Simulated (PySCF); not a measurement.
Compound: C5H13BFP.
Cartesian coordinates in Å at the PBE0-D3(BJ)/def2-SVP level; atoms count from 1:
```
atom  x, y, z in Å
B1     2.0742    0.7857   -1.3590
P2     1.1768    0.4236    0.2861
C3     1.4169   -1.2707    0.9788
C4     0.0311   -1.7495    1.3883
F5    -0.2630   -1.2339    2.6381
C6    -0.9594   -1.1819    0.3884
C7    -0.6852    0.3225    0.2710
C8    -1.3330    0.9970   -0.9256
H9     1.7374    1.9138   -1.6875
H10    1.6552   -0.0971   -2.1004
H11    3.2637    0.6755   -1.1002
H12    1.4635    1.2906    1.3697
H13    1.8219   -1.8955    0.1684
H14    2.1230   -1.2967    1.8198
H15   -0.0207   -2.8485    1.4628
H16   -1.9967   -1.3819    0.6978
H17   -0.8025   -1.6747   -0.5865
H18   -1.0224    0.7972    1.2059
H19   -1.1116    2.0735   -0.9523
H20   -0.9717    0.5643   -1.8700
H21   -2.4268    0.8773   -0.8846
```

Computed with PySCF at PBE0/pcSseg-1, non-relativistic, on one gas-phase PBE0-D3(BJ)/def2-SVP geometry that isn't relaxed in the solvent. The solvent is an IEF-PCM continuum (van der Waals radii × 1.2). Specific hydrogen bonds and non-electrostatic terms are outside this model.

Gas phase at PBE0/pcSseg-1: HOMO -8.16 eV, LUMO 0.36 eV, dipole 3.95 D.

Q: What does the continuum do to the energy, the frontier levels and the dipole at PBE0/pcSseg-1 in acetone and methanol?

A: 
| solvent | ε | E(solvent) − E(gas) (kcal/mol) | polarisation term (kcal/mol) | distortion of the solute (kcal/mol) | HOMO (eV) | LUMO (eV) | dipole (D) |
| --- | --- | --- | --- | --- | --- | --- | --- |
| acetone | 20.49 | -8.01 | -9.56 | 1.55 | -8.28 | 0.76 | 5.20 |
| methanol | 32.61 | -8.25 | -9.90 | 1.65 | -8.28 | 0.77 | 5.23 |

The polarisation term is half the interaction of the solute with the surface charges that it induces; the rest is the cost of distorting the solute's density. The sum is the electrostatic part of solvation alone. From acetone to methanol the lowering changes by a factor 1.03, Onsager's factor (ε − 1)/(2ε + 1) by 1.03 and ε itself by 1.6.

Q: Which radius a makes the point-dipole formula ΔE = −[(ε − 1)/(2ε + 1)]·μ²/a³ give the value in methanol, with the gas-phase dipole?

A: μ = 1.552 au and |ΔE| = 0.01314 Eh give a = 2.35 Å; the farthest nucleus lies 3.34 Å from the centroid of the nuclei, so such a sphere wouldn't even hold the nuclei. The formula assumes a rigid point dipole at the centre of a sphere.

Q: Give the dipole vector in the frame of the coordinates (D, pointing from negative to positive charge), gas and methanol.

A: Gas (-2.58, -1.96, 2.26), solvent (-3.27, -2.57, 3.18). Its length changes by +33 % and its direction by 3°.

Q: Which Hirshfeld charges (PBE0/pcSseg-1) respond most in acetone (means over atoms taken as equivalent)?

A: 
```tsv
atoms	environment	gas (e)	solvent (e)	change
B1	four-coordinate boron	-0.161	-0.179	-0.018
H9/H10/H11	B–H hydrogen	-0.084	-0.100	-0.016
H12	P–H hydrogen	+0.013	+0.028	+0.015
F5	alkyl fluorine	-0.111	-0.124	-0.013
P2	phosphorus bonded to B, 2 C and H	+0.346	+0.356	+0.010
H15	methine hydrogen	+0.050	+0.060	+0.010
H17	methylene hydrogen	+0.050	+0.057	+0.007
H14	methylene hydrogen	+0.056	+0.062	+0.006
H13	methylene hydrogen	+0.061	+0.067	+0.006
H18	methine hydrogen	+0.041	+0.046	+0.005
C3	sp3 carbon bound to phosphorus	-0.109	-0.104	+0.005
H16	methylene hydrogen	+0.050	+0.055	+0.005
```

Q: Which Mayer bond orders change most in acetone?

A: 
```tsv
bond	length (Å)	gas	solvent	change
B1–P2	1.909	0.874	0.897	+0.023
C4–F5	1.384	0.862	0.842	-0.020
B1–H10	1.227	0.903	0.921	+0.018
P2–C3	1.846	0.936	0.949	+0.013
C7–P2	1.865	0.907	0.919	+0.012
B1–H11	1.222	0.936	0.945	+0.009
B1–H9	1.222	0.941	0.949	+0.008
C3–C4	1.522	1.006	1.012	+0.006
```

Run times: 3 timed runs behind this (PBE0/pcSseg-1 NMR shielding; inputs of 21 atoms) needed 34 to 37 s of wall time each, on one thread of Arm Neoverse V1. The hosts were shared, so the times are rough.
